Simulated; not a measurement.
Input:
A basis named .json is the Basis Set Exchange file of that set.

Input:
```yaml
crystal:
  periodic: [false, false, false]
  atoms:
    - {symbol: Ta, position_ang: [0.10912941, -0.22170899, 0.09238721]}
    - {symbol: O, position_ang: [1.87134215, -0.33467951, -0.07790594]}
    - {symbol: O, position_ang: [-0.42859544, -0.72300836, 1.70691711]}
    - {symbol: Cl, position_ang: [-1.14755414, 1.44977994, -1.16331506]}
basis:
  gaussian:
    orbitals: def2-QZVPP.json
hamiltonian:
  xc: {name: PBE0}
total_charge: -1
magnetization: {spin_polarized: true, initial_magnetization: 1}
```

Q: Which total energy does the run end on?

A: -667.68829 Eh (PBE0/def2-QZVPP). The basis has 265 functions.

The spin state was set by rule; other spins were not relaxed.
